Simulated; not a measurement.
Cu(NCMe)Cl (C₂H₃ClCuN), 8 atoms. Hardware: 2 threads of Arm Neoverse V1 on a shared host.

Correlated methods freeze 17 core orbitals.

Q: How many basis functions does each of these runs have, and roughly what does it cost? PBE0-D4/def2-SVP, charge 0 singlet, energy, from earlier orbitals; CCSD(T)/def2-SVP, charge 0 singlet, energy, from earlier orbitals; PBE0-D4/def2-TZVP, charge 0 singlet, energy, from earlier orbitals; PBE0-D4/def2-SVP, charge 0 singlet, energy with a search over starts; HF/STO-3G, charge 0 singlet, energy; B3LYP-D4/def2-SVP, charge 0 singlet, relaxation, 6 steps; revPBE-D4/def2-TZVP, charge 0 singlet, energy, from earlier orbitals; MP2/def2-TZVP, charge 0 singlet, energy, from earlier orbitals; ωB97X-V/def2-TZVP, charge 0 singlet, energy, from earlier orbitals; B2PLYP/def2-TZVP, charge 0 singlet, energy, from earlier orbitals; PBE-D4/def2-TZVP, charge 0 singlet, energy and forces, from earlier orbitals; PBE-D4/def2-SVP, charge 0 singlet, energy, from earlier orbitals.

A: Other jobs shared the machine, so times can vary by a factor of up to 3. A dash marks memory too small to be measured apart from the calling script's.

```
                                                                         run  functions  fitting or Cholesky vectors  wall time  peak host memory (GiB)
            PBE-D4/def2-SVP, charge 0 singlet, energy, from earlier orbitals        106                         1241      1.9 s                       –
           PBE0-D4/def2-SVP, charge 0 singlet, energy, from earlier orbitals        106                         1098      2.4 s                       –
        PBE0-D4/def2-SVP, charge 0 singlet, energy with a search over starts        106                         1098      3.3 s                       –
        revPBE-D4/def2-TZVP, charge 0 singlet, energy, from earlier orbitals        193                         1356      3.6 s                       –
PBE-D4/def2-TZVP, charge 0 singlet, energy and forces, from earlier orbitals        193                         1356      4.3 s                       –
              MP2/def2-TZVP, charge 0 singlet, energy, from earlier orbitals        193                         1420      4.5 s                       –
          PBE0-D4/def2-TZVP, charge 0 singlet, energy, from earlier orbitals        193                         1457        6 s                       –
                                         HF/STO-3G, charge 0 singlet, energy         45                          501      7.5 s                       –
           B2PLYP/def2-TZVP, charge 0 singlet, energy, from earlier orbitals        193                         1420      8.5 s                       –
           CCSD(T)/def2-SVP, charge 0 singlet, energy, from earlier orbitals        106                         1098       12 s                       –
          ωB97X-V/def2-TZVP, charge 0 singlet, energy, from earlier orbitals        193                         1441       14 s                    0.62
                    B3LYP-D4/def2-SVP, charge 0 singlet, relaxation, 6 steps        106                         1202       24 s                       –
```
